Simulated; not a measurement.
Reactions of `COC[SeH]`.

Computed with an electronic-structure code on PBE0-D4/def2-TZVP structures; ΔE is electronic, products minus reactants. CCSD(T)/CBS is the MP2 limit (def2-TZVPP, def2-QZVPP) plus CCSD(T) − MP2 in def2-TZVPP, frozen cores. This one scheme is used for every species. Functionals use def2-TZVPP. For Sc, Se outer-core shells are correlated without core-valence functions, which leaves a few kJ/mol of doubt a bond. Scalar relativity is left out up to krypton. Each species was taken in one conformer, which may not be the lowest.

```csv
reaction,HF/CBS(def2) (kJ/mol),B2PLYP (kJ/mol),PBE-D4 (kJ/mol),ωB97X-V (kJ/mol)
`COC[SeH]` + `C1=NCO1` → `[SeH]C1=NCO1` + `COC`,-5,-5,-4,-4
`COC[SeH]` + `[OH][Sc]([Cl])[Cl]` → `C[O][Sc]([Cl])[Cl]` + `OC[SeH]`,3,5,5,8
`COC[SeH]` + CH₃SH → `COCSC` + H₂Se,-8,-8,-10,-13
`COC[SeH]` + `OC1CC1` → `OC1([SeH])CC1` + `COC`,0,-1,0,-2
`COC[SeH]` + `CB(N)S` → `CSB(C)N` + `OC[SeH]`,-16,-22,-26,-22
`COC[SeH]` + `C=C=C` → `C=C=C[SeH]` + `COC`,3,6,10,9
`COC[SeH]` + `C[SiH]1CO1` → `C[Si]1([SeH])CO1` + `COC`,-114,-107,-104,-107
`COC[SeH]` + `B1CO1` → `[SeH]C1BO1` + `COC`,1,1,3,2
`COC[SeH]` + `CC=N` → `CC(=N)[SeH]` + `COC`,-13,-18,-20,-15
```

Q: Give the CCSD(T)/CBS values in the same order. (Estimate.)

A: The calculation gave: -1, 7, -10, -3, -26, 10, -110, 3, -15 kJ/mol.

Largest T1 diagnostic: 0.016, for `B1CO1`.

Wall-clock times of runs on species here (3 to 13 atoms): PBE-D4/def2-TZVPP single point (22 runs), 0.4 to 14 s each; CCSD(T)/def2-TZVPP single point (22 runs), 1.4 s to 7 min each. They ran on 2 to 4 threads of various AMD EPYC, Arm Neoverse and Intel Xeon processors (where recorded). Some hosts were shared with other jobs. The program was a development build.
